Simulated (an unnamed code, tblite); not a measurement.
Cost and result up the ladder for In6Sb6H18, a cluster cut from wurtzite InSb (hydrogen-capped) (30 atoms). The state is a singlet with charge 0. Geometry: PBE-D4/def2-SVP.

```xyz
30

Sb    2.2517   -1.7639   -1.4245
In    3.0882   -0.0635    0.7880
In    1.3875    2.3886   -2.6672
Sb    1.8129    2.3743    0.2048
Sb    1.2238   -1.3329    2.6314
In    0.0925    2.9271    2.4769
In   -0.4161   -1.8049   -2.5931
Sb   -1.1159    0.9190   -2.6215
Sb   -1.6259   -2.7473   -0.1168
In   -1.6791   -1.2710    2.3942
In   -3.5225    1.1377   -1.0127
Sb   -2.1712    1.3650    1.5471
H     3.4187   -1.6756   -2.6797
H     2.6230   -3.3865   -0.9731
H     4.7401   -0.3710    1.2400
H     2.5510    1.2318   -3.2770
H     1.0945    4.0149   -3.2002
H     3.1743    3.4052    0.4399
H     1.6746   -2.9953    2.7205
H     1.6735   -0.9603    4.2449
H     0.7721    1.9602    3.7688
H    -0.3295    4.6112    2.4921
H    -0.5407   -2.9946   -3.8567
H    -1.6827    0.9910   -4.2478
H    -0.9195   -4.2828    0.2265
H    -3.1930   -3.3632   -0.4483
H    -2.4418   -2.1912    3.6590
H    -4.3307    2.6311   -1.3760
H    -4.1787   -0.4853   -1.0038
H    -3.4313    1.7321    2.6645
```

The unnamed code on 2 threads of AMD EPYC 7R13 on a shared host and a share (18 GiB) of an NVIDIA H100 80GB HBM3; xTB runs through tblite. Times are rough, summed over both states, and most runs start from the orbitals of an earlier one. PBE0-D4/def2-TZVP serves as the yardstick here, not as an exact answer. The other state is a doublet.

In the def2 sets In, Sb take a core potential; there is no spin–orbit coupling. The xTB rows come from tblite. Single mean-field runs in def2-TZVP are fitted with def2-universal-jkfit. HOMO above LUMO, or a gap near zero within one spin, warns that the state may not be the lowest or that an electron is smeared out.

Raw xTB energies of ions are shifted by several eV.

```json
{"level": "GFN1-xTB", "functions": "144", "wall time": "–", "vertical IE (eV)": "10.88", "difference from PBE0-D4/def2-TZVP (eV)": "3.08", "remarks": "–"}
{"level": "GFN2-xTB", "functions": "126", "wall time": "–", "vertical IE (eV)": "11.60", "difference from PBE0-D4/def2-TZVP (eV)": "3.80", "remarks": "–"}
{"level": "PBE-D4/def2-TZVP (with forces)", "functions": "708", "wall time": "42 s", "vertical IE (eV)": "7.45", "difference from PBE0-D4/def2-TZVP (eV)": "-0.35", "remarks": "gap within one spin near zero (+1 doublet)"}
{"level": "PBE0-D4/def2-TZVP (with forces)", "functions": "708", "wall time": "44 s", "vertical IE (eV)": "7.80", "difference from PBE0-D4/def2-TZVP (eV)": "0.00", "remarks": "–"}
{"level": "r2SCANh-D4/def2-TZVP", "functions": "708", "wall time": "47 s", "vertical IE (eV)": "7.70", "difference from PBE0-D4/def2-TZVP (eV)": "-0.10", "remarks": "–"}
```
